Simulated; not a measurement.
# Molecular dynamics of CH3BFNOS

input.yaml

```yaml
crystal:
  periodic: [false, false, false]
  atoms:
    - { symbol: O, position_ang: [1.523336, -0.568847, 0.578724] }
    - { symbol: C, position_ang: [0.22807, -0.273859, 0.039076] }
    - { symbol: S, position_ang: [-0.441971, -1.683934, -0.88548] }
    - { symbol: "N", position_ang: [-0.628479, 0.405049, 1.011589] }
    - { symbol: B, position_ang: [-0.290465, 1.188589, -0.021454] }
    - { symbol: F, position_ang: [-0.405611, 2.360644, -0.563119] }
    - { symbol: H, position_ang: [2.097004, -0.683448, -0.220925] }
    - { symbol: H, position_ang: [-0.964192, -0.958624, -1.871563] }
    - { symbol: H, position_ang: [-1.029092, 0.16803, 1.915953] }
magnetization:
  spin_polarized: true
basis:
  gaussian: { orbitals: STO-3G }
hamiltonian:
  xc: hf
md:
  timestep: 0.5
  n_steps: 168
  ensemble: nve
  temperature: 1500.0
  initial_velocities: maxwell_boltzmann
  seed: 866041
  masses: [{ species: H, mass: 2.014 }]
```

Command:

```bash
$ dft run input.yaml --threads 1 --pin off --max-ram 2048MiB --backend cpu --events-out ev --progress --plain --runs-dir out
```

It starts from a relaxed structure.

Output, in part (one step line in 2, the closing report, with atoms numbered from 0):

```
md step     0: t =     0.00 fs  T =  1500.0 K  F+E_penalty+E_count = -18567.24954135 eV  E_kin = 1.357230 eV  conserved = -18565.89231136 eV  (32 SCF iters)
md step     2: t =     1.00 fs  T =  1408.1 K  F+E_penalty+E_count = -18567.16539490 eV  E_kin = 1.274059 eV  conserved = -18565.89133630 eV  (28 SCF iters)
md step     4: t =     2.00 fs  T =  1195.1 K  F+E_penalty+E_count = -18566.97065320 eV  E_kin = 1.081376 eV  conserved = -18565.88927755 eV  (29 SCF iters)
md step     6: t =     3.00 fs  T =   989.9 K  F+E_penalty+E_count = -18566.78403368 eV  E_kin = 0.895672 eV  conserved = -18565.88836170 eV  (28 SCF iters)
md step     8: t =     4.00 fs  T =   854.4 K  F+E_penalty+E_count = -18566.66204239 eV  E_kin = 0.773073 eV  conserved = -18565.88896962 eV  (30 SCF iters)
md step    10: t =     5.00 fs  T =   757.5 K  F+E_penalty+E_count = -18566.57489768 eV  E_kin = 0.685411 eV  conserved = -18565.88948685 eV  (29 SCF iters)
md step    12: t =     6.00 fs  T =   666.1 K  F+E_penalty+E_count = -18566.49185770 eV  E_kin = 0.602687 eV  conserved = -18565.88917054 eV  (30 SCF iters)
md step    14: t =     7.00 fs  T =   596.3 K  F+E_penalty+E_count = -18566.42814061 eV  E_kin = 0.539552 eV  conserved = -18565.88858832 eV  (29 SCF iters)
md step    16: t =     8.00 fs  T =   583.3 K  F+E_penalty+E_count = -18566.41624671 eV  E_kin = 0.527780 eV  conserved = -18565.88846657 eV  (30 SCF iters)
md step    18: t =     9.00 fs  T =   633.1 K  F+E_penalty+E_count = -18566.46197860 eV  E_kin = 0.572878 eV  conserved = -18565.88910058 eV  (30 SCF iters)
md step    20: t =    10.00 fs  T =   702.8 K  F+E_penalty+E_count = -18566.52605853 eV  E_kin = 0.635878 eV  conserved = -18565.89018094 eV  (30 SCF iters)
md step    22: t =    11.00 fs  T =   722.9 K  F+E_penalty+E_count = -18566.54486450 eV  E_kin = 0.654088 eV  conserved = -18565.89077683 eV  (30 SCF iters)
md step    24: t =    12.00 fs  T =   659.3 K  F+E_penalty+E_count = -18566.48665911 eV  E_kin = 0.596565 eV  conserved = -18565.89009457 eV  (29 SCF iters)
md step    26: t =    13.00 fs  T =   558.6 K  F+E_penalty+E_count = -18566.39423721 eV  E_kin = 0.505415 eV  conserved = -18565.88882178 eV  (30 SCF iters)
md step    28: t =    14.00 fs  T =   498.4 K  F+E_penalty+E_count = -18566.33970321 eV  E_kin = 0.451006 eV  conserved = -18565.88869672 eV  (30 SCF iters)
md step    30: t =    15.00 fs  T =   489.2 K  F+E_penalty+E_count = -18566.33222255 eV  E_kin = 0.442682 eV  conserved = -18565.88954043 eV  (31 SCF iters)
md step    32: t =    16.00 fs  T =   481.6 K  F+E_penalty+E_count = -18566.32552961 eV  E_kin = 0.435764 eV  conserved = -18565.88976519 eV  (31 SCF iters)
md step    34: t =    17.00 fs  T =   460.1 K  F+E_penalty+E_count = -18566.30531942 eV  E_kin = 0.416286 eV  conserved = -18565.88903391 eV  (30 SCF iters)
md step    36: t =    18.00 fs  T =   467.7 K  F+E_penalty+E_count = -18566.31152368 eV  E_kin = 0.423198 eV  conserved = -18565.88832537 eV  (30 SCF iters)
md step    38: t =    19.00 fs  T =   549.2 K  F+E_penalty+E_count = -18566.38533247 eV  E_kin = 0.496962 eV  conserved = -18565.88837071 eV  (31 SCF iters)
md step    40: t =    20.00 fs  T =   701.5 K  F+E_penalty+E_count = -18566.52391296 eV  E_kin = 0.634750 eV  conserved = -18565.88916275 eV  (29 SCF iters)
md step    42: t =    21.00 fs  T =   871.3 K  F+E_penalty+E_count = -18566.67859133 eV  E_kin = 0.788386 eV  conserved = -18565.89020568 eV  (29 SCF iters)
md step    44: t =    22.00 fs  T =   989.9 K  F+E_penalty+E_count = -18566.78640860 eV  E_kin = 0.895691 eV  conserved = -18565.89071789 eV  (29 SCF iters)
md step    46: t =    23.00 fs  T =  1025.9 K  F+E_penalty+E_count = -18566.81846158 eV  E_kin = 0.928297 eV  conserved = -18565.89016480 eV  (28 SCF iters)
md step    48: t =    24.00 fs  T =  1014.6 K  F+E_penalty+E_count = -18566.80728713 eV  E_kin = 0.917999 eV  conserved = -18565.88928790 eV  (28 SCF iters)
md step    50: t =    25.00 fs  T =  1008.3 K  F+E_penalty+E_count = -18566.80178362 eV  E_kin = 0.912356 eV  conserved = -18565.88942790 eV  (28 SCF iters)
md step    52: t =    26.00 fs  T =  1000.4 K  F+E_penalty+E_count = -18566.79542684 eV  E_kin = 0.905188 eV  conserved = -18565.89023917 eV  (28 SCF iters)
md step    54: t =    27.00 fs  T =   943.7 K  F+E_penalty+E_count = -18566.74421146 eV  E_kin = 0.853897 eV  conserved = -18565.89031480 eV  (28 SCF iters)
md step    56: t =    28.00 fs  T =   833.5 K  F+E_penalty+E_count = -18566.64358337 eV  E_kin = 0.754182 eV  conserved = -18565.88940113 eV  (52 SCF iters)
md step    58: t =    29.00 fs  T =   727.2 K  F+E_penalty+E_count = -18566.54634007 eV  E_kin = 0.657954 eV  conserved = -18565.88838617 eV  (30 SCF iters)
md step    60: t =    30.00 fs  T =   690.7 K  F+E_penalty+E_count = -18566.51305310 eV  E_kin = 0.624925 eV  conserved = -18565.88812820 eV  (29 SCF iters)
md step    62: t =    31.00 fs  T =   741.3 K  F+E_penalty+E_count = -18566.55963029 eV  E_kin = 0.670783 eV  conserved = -18565.88884695 eV  (30 SCF iters)
md step    64: t =    32.00 fs  T =   832.2 K  F+E_penalty+E_count = -18566.64303779 eV  E_kin = 0.752995 eV  conserved = -18565.89004287 eV  (29 SCF iters)
md step    66: t =    33.00 fs  T =   886.6 K  F+E_penalty+E_count = -18566.69292651 eV  E_kin = 0.802226 eV  conserved = -18565.89070074 eV  (29 SCF iters)
md step    68: t =    34.00 fs  T =   863.6 K  F+E_penalty+E_count = -18566.67169749 eV  E_kin = 0.781442 eV  conserved = -18565.89025517 eV  (28 SCF iters)
md step    70: t =    35.00 fs  T =   788.9 K  F+E_penalty+E_count = -18566.60344922 eV  E_kin = 0.713827 eV  conserved = -18565.88962259 eV  (29 SCF iters)
md step    72: t =    36.00 fs  T =   699.6 K  F+E_penalty+E_count = -18566.52286208 eV  E_kin = 0.633049 eV  conserved = -18565.88981288 eV  (29 SCF iters)
md step    74: t =    37.00 fs  T =   588.5 K  F+E_penalty+E_count = -18566.42251816 eV  E_kin = 0.532450 eV  conserved = -18565.89006793 eV  (30 SCF iters)
md step    76: t =    38.00 fs  T =   444.2 K  F+E_penalty+E_count = -18566.29137631 eV  E_kin = 0.401954 eV  conserved = -18565.88942183 eV  (30 SCF iters)
md step    78: t =    39.00 fs  T =   309.0 K  F+E_penalty+E_count = -18566.16783309 eV  E_kin = 0.279575 eV  conserved = -18565.88825845 eV  (29 SCF iters)
md step    80: t =    40.00 fs  T =   257.6 K  F+E_penalty+E_count = -18566.12068926 eV  E_kin = 0.233115 eV  conserved = -18565.88757447 eV  (29 SCF iters)
md step    82: t =    41.00 fs  T =   334.7 K  F+E_penalty+E_count = -18566.19079710 eV  E_kin = 0.302816 eV  conserved = -18565.88798094 eV  (29 SCF iters)
md step    84: t =    42.00 fs  T =   512.5 K  F+E_penalty+E_count = -18566.35311061 eV  E_kin = 0.463764 eV  conserved = -18565.88934693 eV  (29 SCF iters)
md step    86: t =    43.00 fs  T =   700.9 K  F+E_penalty+E_count = -18566.52502092 eV  E_kin = 0.634212 eV  conserved = -18565.89080849 eV  (29 SCF iters)
md step    88: t =    44.00 fs  T =   805.5 K  F+E_penalty+E_count = -18566.62000489 eV  E_kin = 0.728823 eV  conserved = -18565.89118200 eV  (29 SCF iters)
md step    90: t =    45.00 fs  T =   803.1 K  F+E_penalty+E_count = -18566.61681298 eV  E_kin = 0.726705 eV  conserved = -18565.89010807 eV  (29 SCF iters)
md step    92: t =    46.00 fs  T =   759.1 K  F+E_penalty+E_count = -18566.57581729 eV  E_kin = 0.686875 eV  conserved = -18565.88894181 eV  (50 SCF iters)
md step    94: t =    47.00 fs  T =   743.9 K  F+E_penalty+E_count = -18566.56215304 eV  E_kin = 0.673134 eV  conserved = -18565.88901953 eV  (29 SCF iters)
md step    96: t =    48.00 fs  T =   755.7 K  F+E_penalty+E_count = -18566.57336904 eV  E_kin = 0.683744 eV  conserved = -18565.88962479 eV  (28 SCF iters)
md step    98: t =    49.00 fs  T =   757.1 K  F+E_penalty+E_count = -18566.57470584 eV  E_kin = 0.685055 eV  conserved = -18565.88965071 eV  (29 SCF iters)
md step   100: t =    50.00 fs  T =   742.7 K  F+E_penalty+E_count = -18566.56125362 eV  E_kin = 0.672052 eV  conserved = -18565.88920168 eV  (29 SCF iters)
md step   102: t =    51.00 fs  T =   738.5 K  F+E_penalty+E_count = -18566.55706962 eV  E_kin = 0.668206 eV  conserved = -18565.88886372 eV  (30 SCF iters)
md step   104: t =    52.00 fs  T =   765.5 K  F+E_penalty+E_count = -18566.58156808 eV  E_kin = 0.692626 eV  conserved = -18565.88894214 eV  (30 SCF iters)
md step   106: t =    53.00 fs  T =   817.9 K  F+E_penalty+E_count = -18566.62946281 eV  E_kin = 0.740092 eV  conserved = -18565.88937039 eV  (30 SCF iters)
md step   108: t =    54.00 fs  T =   867.4 K  F+E_penalty+E_count = -18566.67462578 eV  E_kin = 0.784854 eV  conserved = -18565.88977141 eV  (29 SCF iters)
md step   110: t =    55.00 fs  T =   888.9 K  F+E_penalty+E_count = -18566.69392287 eV  E_kin = 0.804250 eV  conserved = -18565.88967251 eV  (30 SCF iters)
md step   112: t =    56.00 fs  T =   889.0 K  F+E_penalty+E_count = -18566.69358149 eV  E_kin = 0.804382 eV  conserved = -18565.88919956 eV  (31 SCF iters)
md step   114: t =    57.00 fs  T =   895.5 K  F+E_penalty+E_count = -18566.69947044 eV  E_kin = 0.810253 eV  conserved = -18565.88921783 eV  (29 SCF iters)
md step   116: t =    58.00 fs  T =   907.0 K  F+E_penalty+E_count = -18566.71053748 eV  E_kin = 0.820680 eV  conserved = -18565.88985772 eV  (30 SCF iters)
md step   118: t =    59.00 fs  T =   887.0 K  F+E_penalty+E_count = -18566.69275286 eV  E_kin = 0.802617 eV  conserved = -18565.89013560 eV  (29 SCF iters)
md step   120: t =    60.00 fs  T =   819.6 K  F+E_penalty+E_count = -18566.63121600 eV  E_kin = 0.741560 eV  conserved = -18565.88965617 eV  (30 SCF iters)
md step   122: t =    61.00 fs  T =   734.9 K  F+E_penalty+E_count = -18566.55399403 eV  E_kin = 0.664992 eV  conserved = -18565.88900232 eV  (29 SCF iters)
md step   124: t =    62.00 fs  T =   676.7 K  F+E_penalty+E_count = -18566.50103383 eV  E_kin = 0.612272 eV  conserved = -18565.88876168 eV  (30 SCF iters)
md step   126: t =    63.00 fs  T =   662.2 K  F+E_penalty+E_count = -18566.48823837 eV  E_kin = 0.599180 eV  conserved = -18565.88905827 eV  (29 SCF iters)
md step   128: t =    64.00 fs  T =   672.4 K  F+E_penalty+E_count = -18566.49807253 eV  E_kin = 0.608431 eV  conserved = -18565.88964195 eV  (29 SCF iters)
md step   130: t =    65.00 fs  T =   669.2 K  F+E_penalty+E_count = -18566.49548617 eV  E_kin = 0.605498 eV  conserved = -18565.88998859 eV  (29 SCF iters)
md step   132: t =    66.00 fs  T =   631.5 K  F+E_penalty+E_count = -18566.46095839 eV  E_kin = 0.571350 eV  conserved = -18565.88960817 eV  (29 SCF iters)
md step   134: t =    67.00 fs  T =   584.1 K  F+E_penalty+E_count = -18566.41730342 eV  E_kin = 0.528462 eV  conserved = -18565.88884143 eV  (29 SCF iters)
md step   136: t =    68.00 fs  T =   572.7 K  F+E_penalty+E_count = -18566.40698419 eV  E_kin = 0.518181 eV  conserved = -18565.88880277 eV  (29 SCF iters)
md step   138: t =    69.00 fs  T =   598.6 K  F+E_penalty+E_count = -18566.43123702 eV  E_kin = 0.541649 eV  conserved = -18565.88958771 eV  (28 SCF iters)
md step   140: t =    70.00 fs  T =   614.1 K  F+E_penalty+E_count = -18566.44567142 eV  E_kin = 0.555663 eV  conserved = -18565.89000853 eV  (29 SCF iters)
md step   142: t =    71.00 fs  T =   591.3 K  F+E_penalty+E_count = -18566.42457657 eV  E_kin = 0.535046 eV  conserved = -18565.88953068 eV  (29 SCF iters)
md step   144: t =    72.00 fs  T =   558.5 K  F+E_penalty+E_count = -18566.39404336 eV  E_kin = 0.505344 eV  conserved = -18565.88869977 eV  (29 SCF iters)
md step   146: t =    73.00 fs  T =   568.8 K  F+E_penalty+E_count = -18566.40293298 eV  E_kin = 0.514693 eV  conserved = -18565.88824004 eV  (30 SCF iters)
md step   148: t =    74.00 fs  T =   652.1 K  F+E_penalty+E_count = -18566.47858931 eV  E_kin = 0.590044 eV  conserved = -18565.88854525 eV  (30 SCF iters)
md step   150: t =    75.00 fs  T =   787.5 K  F+E_penalty+E_count = -18566.60208394 eV  E_kin = 0.712586 eV  conserved = -18565.88949827 eV  (29 SCF iters)
md step   152: t =    76.00 fs  T =   913.5 K  F+E_penalty+E_count = -18566.71693322 eV  E_kin = 0.826555 eV  conserved = -18565.89037843 eV  (30 SCF iters)
md step   154: t =    77.00 fs  T =   975.4 K  F+E_penalty+E_count = -18566.77293795 eV  E_kin = 0.882539 eV  conserved = -18565.89039873 eV  (30 SCF iters)
md step   156: t =    78.00 fs  T =   972.2 K  F+E_penalty+E_count = -18566.76948201 eV  E_kin = 0.879671 eV  conserved = -18565.88981131 eV  (28 SCF iters)
md step   158: t =    79.00 fs  T =   939.5 K  F+E_penalty+E_count = -18566.73968999 eV  E_kin = 0.850039 eV  conserved = -18565.88965126 eV  (29 SCF iters)
md step   160: t =    80.00 fs  T =   889.9 K  F+E_penalty+E_count = -18566.69512880 eV  E_kin = 0.805220 eV  conserved = -18565.88990884 eV  (30 SCF iters)
md step   162: t =    81.00 fs  T =   812.7 K  F+E_penalty+E_count = -18566.62500869 eV  E_kin = 0.735319 eV  conserved = -18565.88968955 eV  (30 SCF iters)
md step   164: t =    82.00 fs  T =   723.0 K  F+E_penalty+E_count = -18566.54309858 eV  E_kin = 0.654188 eV  conserved = -18565.88891019 eV  (30 SCF iters)
md step   166: t =    83.00 fs  T =   669.6 K  F+E_penalty+E_count = -18566.49421089 eV  E_kin = 0.605886 eV  conserved = -18565.88832532 eV  (31 SCF iters)
md step   168: t =    84.00 fs  T =   689.6 K  F+E_penalty+E_count = -18566.51246208 eV  E_kin = 0.623933 eV  conserved = -18565.88852926 eV  (53 SCF iters)
Total energy: -18566.51246208 eV, -682.3067481472 hartree
Atom 0 at     1.588068    -0.665716     0.621769 Å, force    -0.769469     1.023304    -2.426336 eV/Å
Atom 1 at     0.258228    -0.249734     0.070408 Å, force     3.110557    -4.953651     1.230405 eV/Å
Atom 2 at    -0.477066    -1.632115    -0.869879 Å, force     0.233555     1.537678    -0.998154 eV/Å
Atom 3 at    -0.635653     0.425002     0.982726 Å, force     0.819246     0.749712     0.202991 eV/Å
Atom 4 at    -0.130580     1.161125    -0.064732 Å, force    -4.191880     3.657608     1.384373 eV/Å
Atom 5 at    -0.516671     2.310403    -0.590255 Å, force     1.394640    -0.936642    -0.122273 eV/Å
Atom 6 at     2.188964    -0.600068    -0.219173 Å, force    -1.321760    -0.206517     1.897545 eV/Å
Atom 7 at    -0.758859    -0.741410    -1.848494 Å, force    -0.255293    -1.224893     0.094224 eV/Å
Atom 8 at    -1.222439     0.150764     1.802993 Å, force     0.980402     0.353400    -1.262775 eV/Å
Dipole moment:    -0.066698     0.168378    -0.134239 e Å
```

All steps were run. The conserved energy stayed within 0.53 meV per atom of its start (net change 0.42 meV per atom), so the integration is sound. The temperature averaged 0.50 of the 1500 K drawn at the start: a run that starts near a minimum puts about half its kinetic energy into the potential. A run of 0.084 ps of so small a system gives no equilibrium averages. Limits of this set-up: minimal basis.

The same pairs are bonded in the first frame and the last. Pairs count as bonded within 1.25 times the sum of covalent radii (0.12 Å more for H–H).

Last frame:

```xyz
9
Properties=species:S:1:pos:R:3
O 1.588 -0.666 0.622
C 0.258 -0.250 0.070
S -0.477 -1.632 -0.870
N -0.636 0.425 0.983
B -0.131 1.161 -0.065
F -0.517 2.310 -0.590
H 2.189 -0.600 -0.219
H -0.759 -0.741 -1.849
H -1.222 0.151 1.803
```

Run time: 8.9 min on 1 CPU thread of a shared host.
